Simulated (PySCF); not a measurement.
[PySCF 2.14: GFN2-xTB structure; NMR shieldings at PBE0/pcSseg-1/GIAO; no relativistic terms; averaged over atoms made equivalent by symmetry, fast rotation or ring inversion; no solvent; a single conformation]

Referencing at the same level of theory: 1H and 13C vs TMS. Acid and N–H amide carbonyl carbons lie up to 10 ppm further downfield in solution (hydrogen bonding). Shifts are as computed. Against solution values, carbons near 30 ppm lie about +3 ppm off and those near 130 ppm about +5 ppm; carbons on Cl a further +6 ppm. Of 1211 compounds with measured shifts, 218 miss one by over three times the rms of a fit or turn the order of signals round; such compounds aren't used in these exercises. Groups on amide-type nitrogens are kept apart (slow C–N rotation). Carbons bonded to Cl come out too deshielded. OH and NH positions are gas-phase values without hydrogen bonding to other molecules.

Question: Order these molecules by the shift of their most deshielded carbon, lowest δ first.
A. C=C(C#CC(=O)O)C(Cl)(Cl)CCl
B. COP1(=O)OCCCO1
C. Clc1ccnn1C1CC1
D. NC(=O)CCF

Answer: B (69.8 ppm, sp3 CH2 bonded to O), C (141.4 ppm, aromatic CH next to a ring nitrogen), A (158.2 ppm, carboxylic acid carbon), D (170.0 ppm, amide carbonyl carbon).

Question: Order these molecules by the shift of their most deshielded carbon-bound hydrogen, lowest δ first.
A. C=C(C#CC(=O)O)C(Cl)(Cl)CCl
B. COP1(=O)OCCCO1
C. NC(=O)CCF

Answer: B (4.48 ppm, hydrogen on an sp3 CH2 bonded to O), C (5.04 ppm, hydrogen on an sp3 CH2 bonded to F), A (7.11 ppm, hydrogen on a terminal =CH2 carbon).

Question: How many 13C and 1H signals does each give (equivalence by symmetry and fast rotation, but not about amide C–N or C=N bonds)? `COP1(=O)OCCCO1`, `C=C(C#CC(=O)O)C(Cl)(Cl)CCl`, `NC(=O)CCF`, `Clc1ccnn1C1CC1`

Answer: COP1(=O)OCCCO1: 3 C, 5 H; C=C(C#CC(=O)O)C(Cl)(Cl)CCl: 7 C, 4 H; NC(=O)CCF: 3 C, 4 H; Clc1ccnn1C1CC1: 5 C, 5 H.

Time and hardware: 4 timed runs behind this (PBE0/pcSseg-1 NMR shielding; inputs of 12 to 18 atoms) needed 17 to 62 s of wall time each, on one thread of Arm Neoverse V1 or Intel Xeon at 2.7 GHz (where recorded). Some hosts were shared, so the times are rough.
